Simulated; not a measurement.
Values are calculated unless marked as measured or tabulated.
All-electron atom: He in [He] (the NIST ground configuration). Code: a radial shooting solver on a logarithmic mesh with Libxc functionals. Model: non-relativistic Kohn-Sham, revPBE, spin-unpolarised, spherical densities, point nucleus.

X-ray form factor f0, the Fourier transform of the density (f0(0) = 2):

| sin(theta)/lambda (1/angstrom) | f0 (electrons) |
|---|---|
| 0.05 | 1.955 |
| 0.1 | 1.830 |
| 0.15 | 1.650 |
| 0.2 | 1.446 |
| 0.25 | 1.241 |
| 0.3 | 1.049 |
| 0.4 | 0.734 |
| 0.5 | 0.510 |
| 0.6 | 0.356 |
| 0.8 | 0.181 |
| 1 | 0.098 |
| 1.25 | 0.050 |
| 1.5 | 0.027 |
| 2 | 0.010 |

Time and hardware: the calculation behind this needed 0.04 s (wall time) on one thread (processor not recorded).
